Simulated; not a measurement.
Trial structure: C2H7Si (intended: SMILES [CH2][SiH2]C), positions of Si2 and C3 exchanged.

```xyz
10

C      1.6408     0.4828     0.0175
Si    -1.3875     0.1996     0.2655
C      0.2172    -0.6427    -0.3147
H      2.6359     0.1204     0.1960
H      1.5451     1.5528     0.0459
H      0.0957    -0.9257    -1.7564
H      0.4115    -1.9193     0.3879
H     -1.5446     0.0560     1.3319
H     -2.2563    -0.1959    -0.2553
H     -1.3579     1.2721     0.0818
```
Charge 0, spin multiplicity 2.

Method: B3LYP (VWN5)/def2-TZVP, unrestricted.

After 15 energy evaluations the energy has fallen by 272.7 kcal/mol and it rearranges, SMILES [CH2]C[SiH3]. Against the start: Newly counted as bonds: C1–C3 (1.84 → 1.48 Å), C3–H6 (1.47 → 1.09 Å), C3–H7 (1.47 → 1.09 Å). The end point (Cs): minimum.

Final geometry:
```xyz
10

C      1.5202     0.2641     0.0033
Si    -1.2690     0.1402     0.2884
C      0.3565    -0.5152    -0.4651
H      2.0106     0.0216     0.9361
H      1.8139     1.1767    -0.4972
H      0.2448    -0.4684    -1.5531
H      0.4333    -1.5712    -0.1867
H     -1.2121     0.0508     1.7673
H     -2.4286    -0.6559    -0.1943
H     -1.4696     1.5573    -0.0986
```

Another start of this set ends 9.97 kcal/mol lower at this level (the intended structure, SMILES [CH2][SiH2]C; C1). At the end point <S²> = 0.75. Bonds are judged by distance (1.2 times the sum of covalent radii, 1.32 for bridging hydrogen, 1.5 where pieces are held stiffly; atoms across a flat four-ring of two O, N, S or halogen bridges, and doubly bridged s-block atoms, are not joined).
